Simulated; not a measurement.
Consider the cleavage of the Si–B bond: `B[SiH](C)CO` + H₂S → `C[SiH](S)CO` + BH₃.

Computed with an electronic-structure code on PBE0-D4/def2-TZVP structures; ΔE is electronic, products minus reactants. CBS: MP2 limit from def2 TZ/QZ plus the TZ coupled-cluster correction, frozen cores. This one scheme is used for every species. DFT in def2-TZVPP. B3LYP here is the variant with VWN-RPA as its local correlation; programs differ in this. Each species was taken in one conformer, which may not be the lowest.

(1) Is it downhill or uphill in electronic energy at CCSD(T)/CBS, and by how much? (Best estimate.)

(2) What do these levels give: PBE-D4, B3LYP-D4, CCSD(T)/def2-TZVPP, MP2/def2-QZVPP, MP2/CBS(def2), CCSD/CBS(def2)? (Best estimate.)

Largest T1 diagnostic among the species: 0.011.

Answers

(1) The calculation gave: Downhill: ΔE = -90.8 kJ/mol.

(2) The program gave: PBE-D4 -83.3, B3LYP-D4 -90.2, CCSD(T)/def2-TZVPP -88.0, MP2/def2-QZVPP -101.8, MP2/CBS(def2) -103.0, CCSD/CBS(def2) -89.5 kJ/mol.

The D4 term adds −4.2 kJ/mol with B3LYP and −2.2 kJ/mol with PBE0; it sums over pairs of atoms, weighted by their polarisabilities, and B3LYP, whose exchange is more repulsive, gets the larger term. From PBE to PBE0 (25 % exact exchange), in def2-TZVPP and without D4, ΔE moves by −4.9 kJ/mol.

Wall-clock times of runs on species here (3 to 14 atoms): PBE-D4/def2-TZVPP single point (4 runs), 0.2 to 3.3 s each; CCSD(T)/def2-TZVPP single point (4 runs), 0.3 s to 4.8 min each. They ran on 2 to 4 threads of AMD EPYC 9B14 or Arm Neoverse V1 (where recorded). Some hosts were shared, and the program was a development build.
